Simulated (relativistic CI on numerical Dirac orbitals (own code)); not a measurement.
# Lr⁴¹⁺: sensitivity of the levels to the model

Base calculation: Dirac-Coulomb-Breit CI, KLI orbitals optimised for each configuration, QED by a radiative potential, unscaled Slater integrals.

Configurations in the expansion (outside the closed core [Kr] 4d10): 4f¹⁴5s², 4f¹⁴5s5p, 4f¹⁴5s5d, 4f¹⁴5s5f, 4f¹⁴5p5d, 4f¹⁴5s5g, 4f¹³5s²5p, 4f¹³5s²5d, 4f¹⁴5p², 4f¹³5p³, 4f¹³5p²5d, 4f¹⁴5d², 4f¹³5p5d², 4f¹³5d³, 4f¹⁴5f², 4f¹³5p5f², 4f¹³5d5f². Double excitations out of closed p, d and f shells are left out; levels of such configurations are missing from the list, as are those of other unlisted configurations, and high levels can miss mixing partners.

The lowest level and the first level of each name with at least 55 % of one term (blank where a level has no safe partner in the second run):

| Level | Base (eV) | Shift (eV) |
| --- | --- | --- |
| 4f¹⁴5s² ¹S0 | 0.000 | 0.000 |
| 4f¹⁴5s5p ³P°0 | 82.381 | -1.153 |
| 4f¹⁴5s5p ³P°1 | 89.022 | -1.129 |
| 4f¹⁴5p² ³P0 | 186.452 | -2.298 |
| 4f¹⁴5s5p ³P°2 | 239.527 | +0.449 |
| 4f¹⁴5s5p ¹P°1 | 252.319 | +0.444 |
| 4f¹⁴5p² ³P1 | 337.287 | -0.704 |
| 4f¹⁴5p² ¹D2 | 338.672 | -0.638 |
| 4f¹³5s²5p ³D3 | 366.812 | -2.745 |
| 4f¹⁴5s5d ³D1 | 385.939 | +0.851 |
| 4f¹⁴5s5d ³D2 | 388.825 | +2.099 |
| 4f¹³5s²5p ³G3 | 389.653 | -2.019 |
| 4f¹⁴5s5d ³D3 | 414.133 | +1.293 |
| 4f¹⁴5s5d ¹D2 | 420.286 | +1.229 |
| 4f¹⁴5p5d ³F°2 | 473.227 | -0.297 |
| 4f¹⁴5p² ³P2 | 496.017 | +0.901 |
| 4f¹⁴5p² ¹S0 | 502.279 | +0.876 |
| 4f¹³5s²5p ³G5 | 523.846 | -1.060 |
| 4f¹³5s²5p ³F4 | 527.690 | -1.114 |
| 4f¹³5s²5p ³D1 | 545.233 | -0.520 |
| 4f¹⁴5s5f ³F°3 | 587.873 | +1.662 |
| 4f¹⁴5s5f ³F°2 | 588.006 | +1.643 |

At this charge energies of transitions that change n are usually good to better than 1 %, and those within a shell (Δn = 0) to a few per cent.

One thing was changed in a second run, which moved the levels as shown. Which?
A. valence Slater integrals scaled by 0.9
B. configuration mixing switched off
C. QED terms removed
D. Breit term removed

D. Breit term removed. The Breit term mainly narrows fine-structure intervals, so removing it widens them.

LS names give the leading component of a level, which can be under half, so a name can repeat, a term be missing and a line seem to break the LS rules.

Of two timed runs behind this, the shorter took 3.6 s of wall time and the longer 4.5 s, on one thread of Arm Neoverse N1. The hosts were shared with other jobs.
